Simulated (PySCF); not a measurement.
Computed with B3LYP-D3(BJ)/def2-TZVP // BP86-D3(BJ)/def2-SVP (PySCF 2.14.0). All species are isolated molecules in the gas phase. One relaxed conformer stands for a flexible species; it need not be the lowest. B3LYP has the VWN-RPA correlation part, as in Gaussian. 

Reference species: [Hf(OH)(OCH3)3] (neutral, multiplicity 1).

```json
{
 "coordination_number": "4",
 "mean_distance_from_the_central_atom_to_its_bonded_neighbours": "1.946 Å"
}
```

Changed species: [Hf(OH)2(OCH3)2] (2 of 4 OH replaced by OCH3; the reference has 3 of 4 OH replaced by OCH3).

**Question.** Give the shifts of the coordination number and mean distance from the central atom to its bonded neighbours.

**Answer.** the coordination number hardly moves; the mean distance from the central atom to its bonded neighbours stays essentially unchanged.
